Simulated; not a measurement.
Results of a calculation; reference values are marked as such.
Pr4+, configuration [Xe] 4f1.

Code: a radial shooting solver on a logarithmic mesh with Libxc functionals. Model: scalar-relativistic Kohn-Sham, PBE, spin-polarised, spherical densities, point nucleus; open shells are filled with parallel spins first (spin-orbit coupling, left out, can overturn this in heavy ions).

Energy parts (eV):
part                      energy
total                 -251283.83
kinetic                266911.80
electron-nucleus      -606908.41
Hartree                 94536.21
exchange-correlation    -5823.43

Orbitals (lengths in bohr, moments of r in powers of bohr; <r^-3> diverges for s and p1/2):
\begin{tabular}{lrrrrr}
orbital & occ. & eigenvalue (eV) & <r^-3> & <1/r> & <r^2> \\ \hline
1s down & 1 & -41867.58 & - & 64.70 & 0.0007895 \\
1s up & 1 & -41867.58 & - & 64.70 & 0.0007895 \\
2s up & 1 & -6778.796 & - & 14.93 & 0.01253 \\
2s down & 1 & -6778.793 & - & 14.93 & 0.01253 \\
2p up & 3 & -6070.368 & 8481 & 14.10 & 0.01001 \\
2p down & 3 & -6070.367 & 8481 & 14.10 & 0.01001 \\
3s up & 1 & -1504.922 & - & 5.430 & 0.08476 \\
3s down & 1 & -1504.603 & - & 5.431 & 0.08474 \\
3p up & 3 & -1280.601 & 1712 & 5.136 & 0.08481 \\
3p down & 3 & -1280.284 & 1712 & 5.137 & 0.08477 \\
3d up & 5 & -965.6808 & 234.0 & 4.872 & 0.07221 \\
3d down & 5 & -965.4347 & 234.1 & 4.873 & 0.07218 \\
4s up & 1 & -340.6589 & - & 2.278 & 0.4330 \\
4s down & 1 & -339.7863 & - & 2.278 & 0.4329 \\
4p up & 3 & -266.9588 & 375.3 & 2.104 & 0.4873 \\
4p down & 3 & -266.0827 & 375.3 & 2.104 & 0.4873 \\
4d up & 5 & -161.4193 & 42.73 & 1.846 & 0.5940 \\
4d down & 5 & -160.5440 & 42.72 & 1.846 & 0.5943 \\
5s up & 1 & -81.2029 & - & 0.9314 & 2.273 \\
5s down & 1 & -80.7269 & - & 0.9281 & 2.285 \\
5p up & 3 & -61.5118 & 63.17 & 0.8158 & 2.897 \\
5p down & 3 & -61.1515 & 62.44 & 0.8123 & 2.915 \\
4f up & 1 & -48.9272 & 5.540 & 1.364 & 1.075 \\
4f down & 0 & -48.1288 & 5.511 & 1.360 & 1.089 \\
5d up & 0 & -35.9269 & 5.135 & 0.6187 & 4.904 \\
5d down & 0 & -35.7373 & 5.062 & 0.6155 & 4.943 \\
6s up & 0 & -29.9329 & - & 0.4272 & 10.23 \\
6s down & 0 & -29.8344 & - & 0.4261 & 10.28 \\
\end{tabular}

The highest occupied level is 4f up at -48.927 eV. For comparison, the ionisation energy in NIST's Atomic Spectra Database is 57.53 eV (semi-empirical). In exact Kohn-Sham theory the highest level is minus the ionisation energy, but local and semilocal functionals leave it too shallow, through self-interaction and a potential that decays too fast; potentials with the right tail come closer. Summed over all electrons, <r^2> = 34.29 bohr^2, which gives a Langevin (diamagnetic) susceptibility term of -27.2 x 10^-6 cm^3/mol. Spin moment in Bohr magnetons: 1. The density falls to 0.001 e/bohr^3 at r = 3.27 bohr.

Time and hardware: the run behind this took 0.25 s of wall time on one thread of Arm Neoverse V2. The host was shared with other jobs, which can slow a run.
